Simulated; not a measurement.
All-electron atom: Ti2+ in [Ar] 3d2.

Calculated with a radial shooting solver on a logarithmic mesh with Libxc functionals: scalar-relativistic Kohn-Sham, r2SCAN, spin-polarised, spherical densities, finite nucleus; open shells are filled with parallel spins first; meta-GGA in the generalised Kohn-Sham scheme; Fermi nuclear charge, rms radius 3.5921 fm.

Energy parts (eV):
total: -23212.046
kinetic: 23409.010
electron-nucleus: -54865.418
Hartree: 9382.748
exchange-correlation: -1138.386

Orbitals (lengths in bohr, moments of r in powers of bohr):
| orbital | occ. | eigenvalue (eV) | <r> | <r^2> |
|---|---|---|---|---|
| 1s up | 1 | -4904.942 | 0.06960 | 0.006517 |
| 1s down | 1 | -4904.971 | 0.06960 | 0.006517 |
| 2s up | 1 | -560.3548 | 0.3241 | 0.1243 |
| 2s down | 1 | -559.5892 | 0.3238 | 0.1240 |
| 2p up | 3 | -465.1152 | 0.2897 | 0.1036 |
| 2p down | 3 | -464.5265 | 0.2893 | 0.1032 |
| 3s up | 1 | -81.6653 | 1.008 | 1.169 |
| 3s down | 1 | -79.2219 | 1.009 | 1.173 |
| 3p up | 3 | -56.8401 | 1.084 | 1.379 |
| 3p down | 3 | -54.3696 | 1.084 | 1.380 |
| 3d up | 2 | -20.2074 | 1.411 | 2.526 |
| 3d down | 0 | -17.5064 | 1.411 | 2.546 |
| 4s up | 0 | -16.4895 | 2.923 | 9.657 |
| 4p up | 0 | -11.9050 | 3.476 | 13.69 |

The highest occupied level is 3d up at -20.207 eV. For comparison, the ionisation energy in NIST's Atomic Spectra Database is 27.492 eV (measured). In exact Kohn-Sham theory the highest level is minus the ionisation energy, but local and semilocal functionals leave it too shallow, through self-interaction and a potential that decays too fast; potentials with the right tail come closer. The electron density at the nucleus is 8529 e/bohr^3 (large components only). The density falls to 0.001 e/bohr^3 at r = 3.12 bohr.

Timing: the run behind this took 0.18 s (wall time) on one thread (processor not recorded).
